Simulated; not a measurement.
Input for the program:
Input:
```yaml
crystal:
  periodic: [false, false, false]
  atoms:
    - {symbol: C, position_ang: [-0.00000000, -0.00000000, -0.17146200]}
    - {symbol: H, position_ang: [0.00000000, 0.00000000, 1.02877202]}
basis:
  gaussian:
    orbitals: 6-31G*
hamiltonian:
  xc: {name: SVWN5}
total_charge: 1
```

### Question
Estimate the total energy that SVWN5/6-31G* returns for this input.

### Answer
-37.6757 Eh

### Question
What number of basis functions does SVWN5/6-31G* give?

### Answer
17
